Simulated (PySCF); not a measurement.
Ra(CCH)2 at several levels of theory

Computed with PySCF 2.14.0 (density fitting, no spin-orbit coupling) at the geometry relaxed with TPSS:

```xyz
7
Ra(CCH)2 (singlet)
Ra   -1.6244    0.3408    0.0000
C    -0.2246    0.0471    2.3037
C     0.3207   -0.0673    3.4143
H     0.8082   -0.1695    4.3721
C    -0.2246    0.0471   -2.3037
C     0.3207   -0.0673   -3.4143
H     0.8082   -0.1695   -4.3721
```

| level | basis | state | HOMO (eV) | gap (eV) | charge on Ra1 (e) | dipole about the centre of mass (D) | largest force component (eV/Å) |
| --- | --- | --- | --- | --- | --- | --- | --- |
| TPSS | Ra CRENBL with ECP78, C def2-SVP, H def2-SVP | singlet | -5.21 | 3.09 | 1.18 | 7.43 | 0.02 |
| r2SCAN | the same | singlet | -5.43 | 3.75 | 1.24 | 7.62 | 0.33 |
| TPSS | Ra CRENBL with ECP78, C def2-TZVP, H def2-TZVP | singlet | -5.33 | 3.18 | 1.49 | 7.63 | 0.85 |
| TPSS | Ra cc-pVDZ-X2C, C x2c-SVPall, H x2c-SVPall | singlet | -5.24 | 3.02 | 0.95 | 7.28 | 0.17 |

Charges are Mulliken's, which hang on the basis. The relaxation used the grid (50, 194), these runs (75, 302) or, all-electron (x2c bases, spin-free X2C Hamiltonian), (99, 590).

Task: A further run in the first row's basis gives HOMO (eV) -5.32, gap (eV) 3.19, charge on Ra1 (e) 1.11, dipole about the centre of mass (D) 7.28, largest force component (eV/Å) 0.35. Which level was it?
A. BLYP
B. PBE0
C. BP86

Result: C. The others give HOMO -6.38 eV (PBE0); -5.03 eV (BLYP).

In the first row's basis the gap widens with exact exchange: 2.7 to 3.8 eV for BLYP, TPSS, BP86, r2SCAN (none); 4.6 eV for PBE0 (a fixed share).

No frequency check is given that shows the relaxed geometry to be a minimum.

Timing: 7 timed runs behind this (inputs of 7 atoms) needed 4.1 to 43 s of wall time each (median 6.4 s), on 2 threads of Arm Neoverse V1. The hosts were shared, so the times are rough.
